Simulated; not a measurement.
Valence configurations of Md+ (all share [Rn]). All-electron calculation, Dirac Kohn-Sham, PBE, spin-unpolarised, spherical densities, point nucleus; open shells fill j = l - 1/2 first. Program: a radial shooting solver on a logarithmic mesh with Libxc functionals. Order these by energy: 5f12 7s1 7p1; 5f13 7s1; 5f12 7s2; 5f11.5 6d1 7s1 7p0.5; 5f13 6d0.5 7s0.5; 5f12 6d1 7s1; 5f11.5 6d1.5 7s0.5 7p0.5; 5f11 6d2 7p1; 5f13 7p1; 5f11 6d1 7s1 7p1.

Answer. From the lowest, in eV above it: 5f13 7s1 0.000; 5f13 6d0.5 7s0.5 1.610; 5f12 7s2 3.596; 5f13 7p1 3.685; 5f12 6d1 7s1 6.140; 5f12 7s1 7p1 7.778; 5f11.5 6d1 7s1 7p0.5 11.323; 5f11.5 6d1.5 7s0.5 7p0.5 12.436; 5f11 6d1 7s1 7p1 17.955; 5f11 6d2 7p1 19.694. NIST lists [Rn] 5f13 7s1 as the ground configuration; this level of theory agrees among the configurations tried. The energies are those of spherical spin-averaged densities, not of single terms.

Cost: 10 timed runs behind this took 0.21 to 0.24 s of wall time each (median 0.23 s), on one thread of Arm Neoverse V2. The hosts were shared with other jobs, which can slow a run.
